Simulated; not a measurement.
Reactions of C2H8F2N2Si, SMILES `CN[Si](F)(F)NC`.

Computed with an electronic-structure code on PBE0-D4/def2-TZVP structures; ΔE is electronic, products minus reactants. CCSD(T)/CBS adds triple-zeta CCSD(T) − MP2 to the extrapolated MP2 energy (def2 sets, frozen cores). This one scheme is used for every species. Functionals use def2-TZVPP. For Br, Mg outer-core shells are correlated without core-valence functions, which leaves a few kJ/mol of doubt a bond. Scalar relativity is left out up to krypton. Each species was taken in one conformer, which may not be the lowest.

```csv
reaction,B2PLYP (kJ/mol),PBE-D4 (kJ/mol),r2SCAN-D4 (kJ/mol)
`CN[Si](F)(F)NC` + CH₃OH → `CN[Si](F)(F)OC` + CH₃NH₂,-41,-32,-39
`CN[Si](F)(F)NC` + `[OH][Mg][SH]` → `C[O][Mg][SH]` + `CN[Si](N)(F)F`,14,18,15
`CN[Si](F)(F)NC` + `C[Si](N)(O)Br` → `CO[Si](C)(N)Br` + `CN[Si](N)(F)F`,13,17,14
`CN[Si](F)(F)NC` + `C[CH]1[AlH][SiH2]1` → `C[C@H]1[AlH][Si@@H]1C` + `CN[Si](N)(F)F`,-78,-77,-82
```

(1) Give the CCSD(T)/CBS values in the same order. (Best estimate.)

Largest T1 diagnostic: 0.012, for `C[CH]1[AlH][SiH2]1`.

Answers

(1) The calculation gave: -38, 18, 14, -81 kJ/mol.

Wall times of runs on species here: PBE0-D4/def2-TZVP vibrational analysis (5 runs), 24 s to 3.7 min each. They ran on 2 threads of Arm Neoverse V1 (where recorded). Some shared hosts; development build.
